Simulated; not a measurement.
The numbers below are computed, except where a source is named.
Species: neutral flerovium. Configuration: [Rn] 5f14 6d10 7s2 7p2 (a chosen configuration; the ground configuration is not known).

Code: a radial shooting solver on a logarithmic mesh with Libxc functionals. Model: scalar-relativistic Kohn-Sham, Wu-Cohen GGA, spin-polarised, spherical densities, point nucleus; open shells are filled with parallel spins first (spin-orbit coupling, left out, can overturn this in heavy ions).

Energy parts (eV):
| part | energy |
|---|---|
| total | -1345133.20 |
| kinetic | 1856245.82 |
| electron-nucleus | -3656102.55 |
| Hartree | 473945.27 |
| exchange-correlation | -19221.74 |

Orbitals (lengths in bohr, moments of r in powers of bohr; <r^-3> diverges for s and p1/2):
orbital	occ.	eigenvalue (eV)	<r^-3>	<r^4>
1s up	1	-203898.9	-	5.353e-08
1s down	1	-203898.9	-	5.353e-08
2s up	1	-41922.23	-	6.433e-06
2s down	1	-41922.22	-	6.433e-06
2p up	3	-30722.31	127200	8.423e-06
2p down	3	-30722.31	127200	8.423e-06
3s up	1	-11276.41	-	0.0002319
3s down	1	-11276.40	-	0.0002319
3p up	3	-8305.068	33770	0.0003655
3p down	3	-8305.062	33770	0.0003655
3d up	5	-6637.429	2865	0.0002974
3d down	5	-6637.425	2865	0.0002974
4s up	1	-3251.577	-	0.004329
4s down	1	-3251.570	-	0.004329
4p up	3	-2294.624	9884	0.007398
4p down	3	-2294.616	9884	0.007398
4d up	5	-1660.830	792.6	0.009022
4d down	5	-1660.822	792.6	0.009022
4f up	7	-1081.347	186.0	0.008102
4f down	7	-1081.340	186.0	0.008102
5s up	1	-860.9061	-	0.06172
5s down	1	-860.8927	-	0.06172
5p up	3	-541.9226	2865	0.1178
5p down	3	-541.9101	2865	0.1178
5d up	5	-309.5198	204.2	0.1996
5d down	5	-309.5033	204.2	0.1996
5f up	7	-98.0681	35.81	0.4508
5f down	7	-98.0453	35.81	0.4506
6s up	1	-164.8379	-	1.021
6s down	1	-164.8021	-	1.021
6p up	3	-77.2909	599.6	2.697
6p down	3	-77.2588	599.8	2.686
6d up	5	-17.0604	25.89	13.08
6d down	5	-16.8343	26.35	12.25
7s up	1	-16.0598	-	42.44
7s down	1	-15.3498	-	39.43
7p up	2	-3.6538	40.74	360.5

The highest occupied level is 7p up at -3.654 eV. Summed over all electrons, <r^2> = 92.50 bohr^2, which gives a Langevin (diamagnetic) susceptibility term of -73.3 x 10^-6 cm^3/mol.

The run behind this took 0.44 s of wall time on one thread (processor not recorded).
